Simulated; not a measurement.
input.yaml

```yaml
crystal:
  periodic: [false, false, false]
  atoms:
    - { symbol: B, position_ang: [0.600357, -1.450171, -0.714041] }
    - { symbol: S, position_ang: [1.351387, -0.925474, -2.272625] }
    - { symbol: F, position_ang: [-0.718781, -1.489561, -0.611762] }
    - { symbol: F, position_ang: [1.319031, -1.796827, 0.340597] }
    - { symbol: H, position_ang: [0.046088, 1.342806, -0.003304] }
    - { symbol: Si, position_ang: [-1.039806, 1.34097, 1.019314] }
    - { symbol: H, position_ang: [2.624733, -1.056994, -1.83469] }
    - { symbol: H, position_ang: [-1.052267, 2.660487, 1.715059] }
    - { symbol: H, position_ang: [-2.351798, 1.114394, 0.351328] }
    - { symbol: H, position_ang: [-0.778743, 0.260271, 2.010223] }
basis:
  gaussian: { orbitals: def2-SVP }
hamiltonian:
  xc: b3lyp
  dispersion: d4
neb:
  order_check: false
  images: 5
  f_tol: 0.03
  max_iterations: 60
  final_atoms:
    - { symbol: B, position_ang: [-0.13787185, -1.28259367, 0.35382546] }
    - { symbol: S, position_ang: [1.01472725, 0.19766502, -2.1154403] }
    - { symbol: F, position_ang: [-0.89163524, -2.15793146, -0.2952118] }
    - { symbol: F, position_ang: [1.09238426, -1.68338038, 0.65870453] }
    - { symbol: H, position_ang: [0.84369686, 1.48862882, -1.75081258] }
    - { symbol: Si, position_ang: [-0.88068736, 0.49094266, 1.01346129] }
    - { symbol: H, position_ang: [2.17900033, 0.09864197, -1.43450892] }
    - { symbol: H, position_ang: [0.22081874, 1.48132388, 1.20528755] }
    - { symbol: H, position_ang: [-1.86333132, 1.04657447, 0.03774566] }
    - { symbol: H, position_ang: [-1.57690067, 0.3200297, 2.32704811] }
  initial_path:
    images:
      - { positions_ang: [[0.600357, -1.450171, -0.714041], [1.351387, -0.925474, -2.272625], [-0.718781, -1.489561, -0.611762], [1.319031, -1.796827, 0.340597], [0.046088, 1.342806, -0.003304], [-1.039806, 1.34097, 1.019314], [2.624733, -1.056994, -1.83469], [-1.052267, 2.660487, 1.715059], [-2.351798, 1.114394, 0.351328], [-0.778743, 0.260271, 2.010223]] }
      - { positions_ang: [[0.45330388, -1.28149197, -0.53416629], [1.2660755, -0.72891367, -2.20776706], [-0.76282584, -1.58764058, -0.54319133], [1.25039736, -1.65164198, 0.4488229], [0.08779377, 0.96915593, -0.21361685], [-0.96724286, 1.17968372, 0.9544759], [2.49619549, -0.71062, -1.71576293], [-0.68121913, 2.43338266, 1.51863253], [-2.24331244, 1.16387085, 0.27148199], [-0.89896472, 0.21411605, 2.02119014]] }
      - { positions_ang: [[0.30625075, -1.11281294, -0.35429157], [1.18076399, -0.53235334, -2.14290913], [-0.80687067, -1.68572016, -0.47462065], [1.18176371, -1.50645695, 0.55704881], [0.12949954, 0.59550586, -0.4239297], [-0.89467972, 1.01839744, 0.88963779], [2.36765797, -0.36424601, -1.59683586], [-0.31017126, 2.20627832, 1.32220605], [-2.13482688, 1.21334769, 0.19163597], [-1.01918645, 0.16796109, 2.03215728]] }
      - { positions_ang: [[0.15919763, -0.94413392, -0.17441686], [1.09545249, -0.33579301, -2.07805119], [-0.85091551, -1.78379974, -0.40604998], [1.11313007, -1.36127193, 0.66527471], [0.17120531, 0.22185578, -0.63424254], [-0.82211658, 0.85711116, 0.82479969], [2.23912046, -0.01787201, -1.47790879], [0.06087661, 1.97917398, 1.12577958], [-2.02634131, 1.26282454, 0.11178996], [-1.13940817, 0.12180614, 2.04312442]] }
      - { positions_ang: [[0.06017447, -1.05695383, 0.00166391], [1.06854408, -0.15797367, -2.09051423], [-0.86448875, -1.90851031, -0.36910392], [1.1062148, -1.46864141, 0.66308465], [0.39536916, 0.64411346, -1.00643255], [-0.84164017, 0.735055, 0.88768689], [2.21908042, 0.02096598, -1.46344216], [0.11419065, 1.81322395, 1.15228224], [-1.97200465, 1.19074118, 0.08710853], [-1.285239, 0.18788066, 2.13776565]] }
      - { positions_ang: [[-0.03884869, -1.16977375, 0.17774469], [1.04163567, 0.01984567, -2.10297726], [-0.878062, -2.03322089, -0.33215786], [1.09929953, -1.5760109, 0.66089459], [0.61953301, 1.06637114, -1.37862256], [-0.86116376, 0.61299883, 0.95057409], [2.19904037, 0.05980398, -1.44897554], [0.16750469, 1.64727391, 1.17878489], [-1.91766799, 1.11865783, 0.06242709], [-1.43106984, 0.25395518, 2.23240688]] }
      - { positions_ang: [[-0.13787185, -1.28259367, 0.35382546], [1.01472725, 0.19766502, -2.1154403], [-0.89163524, -2.15793146, -0.2952118], [1.09238426, -1.68338038, 0.65870453], [0.84369686, 1.48862882, -1.75081258], [-0.88068736, 0.49094266, 1.01346129], [2.17900033, 0.09864197, -1.43450892], [0.22081874, 1.48132388, 1.20528755], [-1.86333132, 1.04657447, 0.03774566], [-1.57690067, 0.3200297, 2.32704811]] }
```

Run as:

```bash
$ dft run input.yaml --threads 2 --pin off --max-ram 3072MiB --backend cpu --events-out ev --progress --plain --runs-dir out
```

Hardware: 2 threads of Arm Neoverse N1, with other jobs on the host.

Task: Roughly how long does this run take, and how much memory?

Result: 7.1 min, with a peak of 0.22 GiB, for 19 band iterations.
